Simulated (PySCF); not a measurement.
Several orderings of computed values.

All species are isolated and taken at one optimised geometry, non-relativistic unless stated. Electronic properties by PySCF.

The conformers computed, where there is a choice (atom-mapped SMILES and torsion angles):
- `[CH3:1][CH2:2][C:3]([CH3:4])([CH3:5])[P:6]([CH3:7])[CH2:8][OH:9]`: C1–C2–C3–C4 179°, C2–C3–P6–C7 59°, C3–P6–C8–O9 65°, H–O9–C8–P6 56°
- `[CH2:1]=[CH:2][Si@H:3]([C:4]#[C:5][CH3:6])[C:7](=[CH2:8])[O:9][SiH3:10]`: C1–C2–Si3–C4 -112°, C2–Si3–C7–C8 -15°, Si3–C7–O9–Si10 -176°
- `[H]/[N:6]=[C:5]/[CH2:4][C:2]([CH3:1])=[O:3]`: C1–C2–C4–C5 70°, C2–C4–C5–N6 -29°
- `[CH3:1][CH2:2][CH2:3][P@@H:4](=[O:5])[CH2:6][CH:7]([CH3:8])[CH3:9]`: C1–C2–C3–P4 62°, C2–C3–P4–O5 45°, C3–P4–C6–C7 -170°, P4–C6–C7–C8 -60°
- `[CH3:1][c:2]1[cH:3][p:4][c:5]([CH3:6])[n:7]1[CH:8]1[CH2:9][CH2:10]1`: C5–N7–C8–C9 -131°
- `[CH3:1][CH2:2][P@H:3](=[O:4])[C:5]([CH3:6])([CH3:7])[CH2:8][CH3:9]`: C1–C2–P3–O4 -56°, C2–P3–C5–C6 -168°, P3–C5–C8–C9 -57°
- `[CH3:1][C:2]([CH3:3])([CH3:4])[CH2:5][P:6]([CH3:7])([CH3:8])=[O:9]`: C1–C2–C5–P6 -169°, C2–C5–P6–C7 93°

Question: Rank by smallest rotational constant, lowest first (GFN2-xTB).
A. `CCC[P@@H](=O)CC(C)C`
B. `c1nc[nH]n1`
C. `CCC(C)(C)P(C)CO`
D. `C1=CC=C2C=PC=CC2=C1`
E. `C=C[Si@H](C#CC)C(=C)O[SiH3]`
F. `CC(C/[C]=N/[H])=O` [radical]
G. `C[C@H]1[CH]ON=C1` [radical]

Answer: E (0.404 GHz), A (0.589 GHz), D (0.696 GHz), C (0.883 GHz), F (2.349 GHz), G (2.722 GHz), B (5.115 GHz).

Question: By how much do the two ends of that ranking differ?

Answer: By 4.711 GHz, between `c1nc[nH]n1` and `C=C[Si@H](C#CC)C(=C)O[SiH3]`.

Question: Rank by dipole moment, highest first (PBE0/pcSseg-1 at GFN2-xTB geometries).
A. `CCC(C)(C)P(C)CO`
B. `C1=CC=C2P=CC=CC2=C1`
C. `CC[P@H](=O)C(C)(C)CC`
D. `C1=NC=NN1`
E. `[P@@H](=O)(CCC)CC(C)C`
F. `CC(C)(C)CP(C)(C)=O`
G. `C1=CC=C2C=PC=CC2=C1`
H. `Cc1pcc(n1C1CC1)C`

Answer: H (4.30 D), C (3.90 D), F (3.75 D), E (3.49 D), D (2.92 D), G (2.02 D), B (1.67 D), A (1.08 D).

Question: Rank by HOMO energy, lowest first (PBE0/pcSseg-1 at GFN2-xTB geometries).
A. `CC[P@H](=O)C(C)(C)CC`
B. `C=C[Si@H](C#CC)C(=C)O[SiH3]`
C. `Cc1cpc(C)n1C1CC1`
D. `CCC(C)(C)P(C)CO`

Answer: A (-7.36 eV), B (-7.03 eV), D (-6.41 eV), C (-5.73 eV).

Question: Rank by HOMO–LUMO gap, lowest first (PBE0/pcSseg-1 at GFN2-xTB geometries).
A. `C=C[Si@H](C#CC)C(=C)O[SiH3]`
B. `p1ccc2c(cccc2)c1`
C. `CCC(C)(C)P(C)CO`
D. `C(C)([P@H](CC)=O)(CC)C`
E. `CCC[P@@H](=O)CC(C)C`

Answer: B (4.71 eV), A (6.62 eV), C (7.12 eV), D (8.41 eV), E (8.62 eV).

Cost: 11 timed runs behind this (inputs of 8 to 26 atoms) took 6.7 s to 3.1 min of wall time each (median 57 s), on one thread of various AMD EPYC, Arm Neoverse and Intel Xeon processors (where recorded). Some hosts were shared with other jobs.
